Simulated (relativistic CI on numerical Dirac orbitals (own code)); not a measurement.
**Calculated levels, Ra⁸²⁺**

These numbers are calculated, not measured: Dirac-Coulomb-Breit CI, separate exchange-only KLI orbitals for each configuration, model QED (radiative potential, 1s self-energy scaled to tabulated hydrogen-like ionisation energies), unscaled Slater integrals (own radial code, finite nucleus).

Configuration list (outside the closed core 1s2): 2s2 2p2, 2s 2p3, 2p4, 2s2 2p 3s, 2p3 3s, 2s2 2p 3p, 2p3 3p, 2s2 2p 3d, 2p3 3d, 2s 2p2 3s, 2s 2p2 3p, 2s 2p2 3d, 2s2 2p 4s, 2s2 2p 4p, 2s2 2p 4d, 2s2 2p 4f. Levels of other configurations are missing.

The lowest level is 2s2 2p2 3P_0, with 68 % of that term; Hund's rules for 2s2 2p2 give 3P with J = 0, in agreement.

```tsv
No.	Configuration	Term	J	E (eV)	%	Landé g	jj configuration (%)
1	2s2 2p2	3P	0	0.0	68		2p1/2^2 (100)
2	2s2 2p2	3P	1	3209.8	100	1.454	2p1/2 2p3/2 (100)
3	2s2 2p2	1D	2	3227.2	66	1.112	2p1/2 2p3/2 (100)
4	2s 2p3	3P°	2	3619.4	49	1.459	2s 2p3/2 (100)
5	2s 2p3	1P°	1	3732.3	32	1.108	2s 2p3/2 (100)
6	2s2 2p2	3P	2	6479.0	65	1.278	2p3/2^2 (99)
7	2s2 2p2	1S	0	6560.9	67		2p3/2^2 (99)
8	2s 2p3	5S°	2	6795.8	51	1.532	2s 2p1/2 2p3/2^2 (100)
9	2s 2p3	3D°	3	6842.8	100	1.274	2s 2p1/2 2p3/2^2 (100)
10	2s 2p3	3P°	0	6932.4	100		2s 2p1/2 2p3/2^2 (100)
11	2s 2p3	3S°	1	6961.0	54	1.290	2s 2p1/2 2p3/2^2 (100)
12	2s 2p3	1D°	2	6967.3	74	1.026	2s 2p1/2 2p3/2^2 (100)
13	2s 2p3	3P°	1	6973.6	65	1.262	2s 2p1/2 2p3/2^2 (100)
14	2p4	3P	2	7400.5	67	1.285	2p3/2^2 (99)
15	2p4	1S	0	7484.9	65		2p3/2^2 (99)
16	2s 2p3	3P°	2	10142.5	51	1.427	2s 2p3/2^3 (100)
17	2s 2p3	1P°	1	10254.2	35	1.131	2s 2p3/2^3 (100)
18	2p4	3P	1	10637.5	100	1.454	2p1/2 2p3/2^3 (100)
19	2p4	1D	2	10655.2	67	1.105	2p1/2 2p3/2^3 (100)
20	2p4	3P	0	13948.5	66		2p3/2^4 (100)
21	2s2 2p 3s	3P°	0	15833.6	100		2p1/2 3s (100)
22	2s2 2p 3s	3P°	1	15837.4	67	1.281	2p1/2 3s (100)
23	2s2 2p 3p	3D	1	15950.5	74	0.614	2p1/2 3p1/2 (100)
24	2s2 2p 3p	3P	0	16018.8	67		2p1/2 3p1/2 (99)
25	2s 2p2 3s	5P	1	16215.0	39	1.968	2s 2p1/2^2 3s (100)
26	2s 2p2 3s	3P	0	16267.9	67		2s 2p1/2^2 3s (99)
27	2s 2p2 3p	3P°	1	16343.7	33	1.302	2s 2p1/2^2 3p1/2 (100)
28	2s 2p2 3p	3P°	0	16345.7	53		2s 2p1/2^2 3p1/2 (100)
29	2s2 2p 3p	3D	2	16929.1	51	1.131	2p1/2 3p3/2 (100)
30	2s2 2p 3p	3P	1	16930.3	49	1.491	2p1/2 3p3/2 (100)
31	2s2 2p 3d	3F°	2	17007.8	75	0.730	2p1/2 3d3/2 (100)
32	2s2 2p 3d	3D°	1	17036.4	50	0.823	2p1/2 3d3/2 (100)
33	2s2 2p 3d	3P°	2	17255.1	45	1.288	2p1/2 3d5/2 (94)
34	2s2 2p 3d	3F°	3	17261.4	45	1.081	2p1/2 3d5/2 (100)
35	2s 2p2 3p	3P°	2	17315.8	35	1.464	2s 2p1/2^2 3p3/2 (94)
36	2s 2p2 3p	3D°	1	17321.0	29	1.145	2s 2p1/2^2 3p3/2 (100)
37	2s 2p2 3d	3D	1	17392.1	48	0.478	2s 2p1/2^2 3d3/2 (100)
38	2s 2p2 3d	3D	2	17397.8	30	1.082	2s 2p1/2^2 3d3/2 (100)
39	2s 2p2 3d	3D	3	17635.2	39	1.311	2s 2p1/2^2 3d5/2 (100)
40	2s 2p2 3d	3D	2	17655.9	26	1.040	2s 2p1/2^2 3d5/2 (100)
41	2s2 2p 3s	3P°	2	19118.7	99	1.453	2p3/2 3s (99)
42	2s2 2p 3s	1P°	1	19130.5	66	1.107	2p3/2 3s (99)
43	2s2 2p 3p	3P	1	19262.3	49	1.437	2p3/2 3p1/2 (98)
44	2s2 2p 3p	3D	2	19263.3	48	1.125	2p3/2 3p1/2 (98)
45	2s 2p2 3s	5P	2	19391.0	83	1.701	2s 2p1/2 2p3/2 3s (99)
```

Energies count from the lowest computed level; ° marks odd parity. Filled j subshells are mostly left out of the jj labels.

The mean weight of the leading LS term, summed over parents, in these 45 levels is 60 %, and that of the leading jj configuration (from the same eigenvectors) 99 %, so jj coupling describes them better and the LS labels are nominal.

At this charge energies of transitions that change n are usually good to better than 1 %, and those within a shell (Δn = 0) to a few per cent.

LS names give the leading component of a level, which can be under half, so a name can repeat, a term be missing and a line seem to break the LS rules.

Time and hardware: the run behind this took 1.1 s of wall time on one thread (processor not recorded).
